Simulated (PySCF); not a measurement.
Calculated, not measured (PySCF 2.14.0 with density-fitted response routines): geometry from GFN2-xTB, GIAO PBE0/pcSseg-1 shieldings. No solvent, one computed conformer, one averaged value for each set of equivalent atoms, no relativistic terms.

Shifts are taken against calculated references (same method and geometry level): $^{1}$H (31.72 ppm), $^{13}$C (186.93 ppm) vs TMS. Shifts are as computed. Against solution values, carbons near 30 ppm lie about +3 ppm off and those near 130 ppm about +5 ppm. Of 1211 compounds with measured shifts, 218 miss one by over three times the rms of a fit or turn the order of signals round; such compounds aren't used in these exercises. OH and NH positions are gas-phase values without hydrogen bonding to other molecules.

Task: Order these molecules by the shift of their most shielded carbon, lowest δ first.
A. C#C[Si@]1(C)C[C@H](CO)C1
B. CC(=O)c1cnn[nH]1
C. COc1cnncn1
D. OCC1=C[SiH2][C@H]2C[C@@H]1C2

Result: A (1.2 ppm, methyl carbon bonded to Si), D (17.0 ppm, sp3 CH bonded to Si), B (29.9 ppm, methyl carbon α to a carbonyl), C (55.5 ppm, methyl carbon bonded to O).

Task: Order these molecules by the shift of their most shielded carbon-bound hydrogen, lowest δ first.
A. CC(=O)c1cnn[nH]1
B. OCC1=C[SiH2][C@H]2C[C@@H]1C2
C. C#C[Si@]1(C)C[C@H](CO)C1
D. COc1cnncn1

Result: C (0.42 ppm, hydrogen on a methyl carbon bonded to Si), B (1.60 ppm, hydrogen on an sp3 CH2 in a ring), A (2.67 ppm, hydrogen on a methyl carbon α to a carbonyl), D (4.18 ppm, hydrogen on a methyl carbon bonded to O).

Task: How many $^{13}$C and $^{1}$H signals does each give (equivalence by symmetry and fast rotation, but not about amide C–N or C=N bonds)? `COc1cnncn1`, `CC(=O)c1cnn[nH]1`, `C#C[Si@]1(C)C[C@H](CO)C1`, `OCC1=C[SiH2][C@H]2C[C@@H]1C2`

Result: COc1cnncn1: 4 C, 3 H; CC(=O)c1cnn[nH]1: 4 C, 3 H; C#C[Si@]1(C)C[C@H](CO)C1: 6 C, 7 H; OCC1=C[SiH2][C@H]2C[C@@H]1C2: 6 C, 8 H.

Run times: 4 timed runs behind this (PBE0/pcSseg-1 NMR shielding; inputs of 13 to 21 atoms) took 38 s to 2.3 min of wall time each, on one thread of various Arm Neoverse and Intel Xeon processors (where recorded). Some hosts were shared, so the times are rough.
